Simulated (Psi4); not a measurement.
F2Si, charge +1, doublet, at a GFN2-xTB geometry (a state made from the parent by changing its charge; the spin is typed, not shown lowest).

Here is a job for Psi4.
```
memory 2 GB

molecule {
1 2
  F    -1.31551725   -0.40462820    0.01044998
  Si   -0.01740213    0.44992730    0.03735713
  F     1.34258723   -0.29525872   -0.06856107
}

set basis aug-cc-pvdz
set reference uks

energy('b3lyp')
print_variables()
```

**Question.** Estimate the number of basis functions that Psi4 with B3LYP/aug-cc-pVDZ returns for this input.

**Answer.** 73

**Question.** Predict the nuclear repulsion energy from B3LYP/aug-cc-pVDZ.

**Answer.** 101.8964 Eh

**Question.** Give the <S^2> at the level B3LYP/aug-cc-pVDZ.

**Answer.** 0.752

**Question.** What total energy does B3LYP/aug-cc-pVDZ give?

**Answer.** -488.9029 Eh

These values belong to the state on which the SCF converged, which isn't shown to be the lowest.
